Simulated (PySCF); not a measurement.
**A run with a changed setting**

The sound run of Ra(NH2)2 (singlet) uses PySCF 2.14.0, RKS TPSS, Ra CRENBL with ECP78, N def2-SVP, H def2-SVP; non-relativistic Hamiltonian with scalar-relativistic core potentials where named; density fitting; no spin-orbit coupling, grid (50, 194), threshold 1e-8 and 55 cycles at the relaxed geometry. This run, with dm0 from free metal ions and neutral atoms, differs:

```python
mol = gto.M(atom='''
Ra    -0.02627     1.34762     0.00087
N      0.07366    -0.17212     1.99739
H      0.13035     0.03118     3.00744
H      0.08419    -1.20327     1.96462
N     -0.07123    -0.17073    -1.99738
H     -0.05929    -1.20181    -1.96460
H     -0.11238     0.03121    -3.00834''',
    basis={'Ra': 'CRENBL', 'N': 'def2-SVP', 'H': 'def2-SVP'},
    ecp={'Ra': 'CRENBL'},
    charge=0, spin=0)
mf = dft.RKS(mol, xc='TPSS')
mf.grids.atom_grid = (15, 26)
mf = mf.density_fit()  # fitting sets: Ra AutoAux, N def2-universal-JKFIT, H def2-universal-JKFIT
mf.conv_tol = 1e-08; mf.max_cycle = 55
mf.kernel(dm0)
mf.nuc_grad_method().kernel()
```

Problem. What was changed, and how did it end?

Solution. The integration grid was changed. It converged in 11 cycles, 0.248 eV from the sound run, largest force component 2.41 eV/Å. These settings are unsound on purpose: the numbers aren't the compound's.
```
init E= -141.967290188022
cycle= 1 E= -131.157404726188  delta_E= 10.8  |g|= 3.38  |ddm|= 24.9
cycle= 2 E= -116.744513139333  delta_E= 14.4  |g|= 5.76  |ddm|= 27.5
cycle= 3 E= -135.295556062121  delta_E= -18.6  |g|= 1.54  |ddm|= 9.66
cycle= 4 E= -135.814686506773  delta_E= -0.519  |g|= 0.542  |ddm|= 4.09
cycle= 5 E= -135.904143931692  delta_E= -0.0895  |g|= 0.312  |ddm|= 2.37
...
cycle= 9 E= -135.929139954741  delta_E= -4.13e-06  |g|= 0.000985  |ddm|= 0.0115
cycle= 10 E= -135.929140239115  delta_E= -2.84e-07  |g|= 0.000177  |ddm|= 0.00377
cycle= 11 E= -135.929140248309  delta_E= -9.19e-09  |g|= 4.83e-05  |ddm|= 0.000577
Extra cycle  E= -135.929140247244  delta_E= 1.07e-09  |g|= 7.86e-05  |ddm|= 0.00029
converged SCF energy = -135.929140247244
```

Run from Python with OMP_NUM_THREADS=2; the lines above give its settings. Where DIIS fails, smearing, a level shift and second-order steps follow.
It took 1.4 s on 2 threads of Intel(R) Xeon(R) 6975P-C (Granite Rapids), with other jobs on the host.

No frequency check is given that shows the relaxed geometry to be a minimum.
